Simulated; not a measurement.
`[BH2][AlH][SiH3]` + `[AlH2][SH]` → `[AlH2][S][AlH][SiH3]` + BH₃  (cleavage of the Al–B bond)

Isolated molecules relaxed with PBE0-D4/def2-TZVP; ΔE leaves out vibrations. CCSD(T)/CBS adds triple-zeta CCSD(T) − MP2 to the extrapolated MP2 energy (def2 sets, frozen cores). This one scheme is used for every species. Functionals use def2-TZVPP. Each species was taken in one conformer, which may not be the lowest. Close contacts that the SMILES don't draw, and that count in the energies: H···Al 2.01 Å in `[AlH2][S][AlH][SiH3]`.

`[BH2][AlH][SiH3]`:

```xyz
9

B     1.600    1.346   -0.764
Al   -0.299    0.908    0.042
Si   -0.967   -1.422    0.494
H     2.571    1.513   -0.079
H     1.806    1.410   -1.945
H    -1.343    2.058    0.405
H    -0.981   -1.669    1.967
H    -0.047   -2.428   -0.108
H    -2.340   -1.715   -0.011
```

`[AlH2][SH]`:

Z-matrix (Å, degrees):
```
Al
S 1 2.181
H 1 1.579 2 116.5
H 1 1.581 2 118.9 3 -180.0
H 2 1.344 1 93.7 3 180.0
```

`[AlH2][S][AlH][SiH3]`:

Z-matrix (Å, degrees):
```
Al
Al 1 3.091
Si 1 2.969 2 47.9
S 1 2.237 2 44.1 3 156.6
H 1 1.589 2 90.5 3 -76.2
H 1 1.581 2 143.4 3 82.3
H 2 1.578 1 165.9 3 139.8
H 3 1.490 1 131.6 2 104.8
H 3 1.485 1 106.9 2 -118.5
H 3 1.536 1 38.4 2 149.3
```

BH₃:

Cartesian coordinates in Å:
```
B 0.000 0.000 0.000
H 0.743 0.428 0.830
H -0.895 0.677 -0.406
H 0.152 -1.105 -0.424
```

CCSD(T)/CBS gives -156.5 kJ/mol.

Problem. Another level gave -131.5 kJ/mol. Which?
A. ωB97X-V/def2-TZVPP
B. revPBE/def2-TZVPP
C. CAM-B3LYP-D4/def2-TZVPP
D. ωB97M-V/def2-TZVPP

Solution. B. revPBE -131.5, ωB97M-V -158.0, ωB97X-V -150.4, CAM-B3LYP-D4 -145.7 kJ/mol.

Largest T1 diagnostic among the species: 0.013.

The D4 term adds −14.3 kJ/mol with B3LYP and −7.6 kJ/mol with PBE0; it sums over pairs of atoms, weighted by their polarisabilities, and B3LYP, whose exchange is more repulsive, gets the larger term. At CCSD(T), def2-SVP lies +13.6 kJ/mol from the extrapolated value and def2-TZVPP +4.7 kJ/mol.

B3LYP here is the variant with VWN-RPA as its local correlation; programs differ in this.

CCSD(T)/CBS has its own doubt, a few kJ/mol and more with outer-core shells, so smaller differences from it don't rank the levels.

Wall-clock times of runs on species here (4 to 10 atoms): CCSD(T)/def2-SVP single point (4 runs), 0.3 to 4.2 s each; CAM-B3LYP-D4/def2-TZVPP single point (4 runs), 0.65 to 9 s each; wB97X-V/def2-TZVPP single point (4 runs), 1.3 to 20 s each; B97M-V/def2-TZVPP single point (4 runs), 1.1 to 20 s each; PBE0-D4/def2-TZVP relaxation (4 runs), 2 s to 2.3 min each; PBE0-D4/def2-TZVP vibrational analysis (4 runs), 3.5 s to 4.4 min each. They ran on 2 threads of AMD EPYC 9B14 or Arm Neoverse V1 (where recorded). Some hosts were shared, so the times are rough. The program was a development build.
